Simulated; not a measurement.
Coupled-cluster diagnostics for CoH(CO)4 (C4HCoO4).

Geometry of the singlet (r2SCAN-D4/def2-SVP):

```xyz
10

Co   -0.048    0.018   -0.043
H    -1.105    0.404   -0.995
C     1.234   -0.450    1.109
O     2.055   -0.751    1.849
C    -1.282    0.593    1.097
O    -2.117    0.978    1.783
C     0.826    1.246   -0.982
O     1.338    2.047   -1.624
C    -0.335   -1.550   -0.826
O    -0.566   -2.535   -1.368
```

Correlated methods freeze 13 core orbitals; core or outer-core shells of Co are correlated, in sets that lack core-valence functions.

(1) Estimate the CCSD(T) correlation energy, the shares of MP2 and (T), T1 and the reference's ⟨S²⟩ for: charge 0, singlet, own geometry in def2-SVP; and the rough time on 4 threads of Arm Neoverse V2 on a shared host.

Answers

(1) 
| state | basis | correlation (eV) | MP2 share (%) | (T) share (%) | T1 | ⟨S²⟩ (pure) | wall time |
| --- | --- | --- | --- | --- | --- | --- | --- |
| charge 0, singlet, own geometry | def2-SVP | -51.081 | 101.7 | 5.2 | 0.047 | 0.00 (0.00) | 77 s |
Customary marks for T1 are 0.02 (closed shells), 0.045 (open shells) and about 0.05 (3d metals). T1 exceeds 0.02 in 1 of 1 rows and 0.045 in 1; the higher it lies, the less the single-reference result can be trusted.
